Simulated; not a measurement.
The gradient vanishes at this geometry of [AlI2]+.

```xyz
3

Al     0.0001    -0.0004    -0.0005
I     -0.1506     1.8697    -1.4543
I      0.1505    -1.8694     1.4547
```
Charge +1, spin multiplicity 1.

Q: Minimum or saddle, according to B3LYP (VWN5)/def2-TZVP with def2 ECPs, unrestricted as run?

A: Minimum. Harmonic wavenumbers (cm⁻¹): 96, 96, 174, 561. No other multiplicity that converged ends lower. At this point <S²> = 0.00. Spin–orbit coupling is left out, which matters for heavy atoms.
